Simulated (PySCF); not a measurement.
Al(F)(Cl)2(OH2) (AlCl2FH2O), SMILES O.[Cl][Al]([F])[Cl] (of its parts, which are bonded in the computed structure), neutral, multiplicity 1.

Geometry: ωB97X-D3(BJ)/def2-SVP.

Level of theory: TDA-PBE/def2-SVPD (PySCF).

Vertical excitations. 

Computed UV-visible absorptions:
```csv
state,energy (eV),λ (nm),f,main pairs
S1,5.58,222,0.004,HOMO→LUMO 100 %
S2,5.82,213,0.001,HOMO−1→LUMO 100 %
S3,6.11,203,0.016,HOMO−2→LUMO 99 %
S4,6.24,199,0.076,HOMO−3→LUMO 97 %
S5,6.97,178,0.025,HOMO−4→LUMO 96 %
S6,7.13,174,0.021,HOMO→LUMO+1 96 %
S7,7.41,167,0.029,"HOMO−5→LUMO 70 %, HOMO−1→LUMO+1 26 %"
S8,7.45,166,0.061,"HOMO−1→LUMO+1 66 %, HOMO−5→LUMO 27 %"
S9,7.58,164,0.003,HOMO→LUMO+2 98 %
S10,7.66,162,0.032,"HOMO−2→LUMO+1 72 %, HOMO−3→LUMO+1 25 %"
T1,5.53,224,0,HOMO→LUMO 100 %
T2,5.75,216,0,HOMO−1→LUMO 100 %
T3,6.03,205,0,"HOMO−2→LUMO 80 %, HOMO−3→LUMO 19 %"
T4,6.06,205,0,"HOMO−3→LUMO 80 %, HOMO−2→LUMO 20 %"
```
Triplets are in the Tamm–Dancoff approximation.
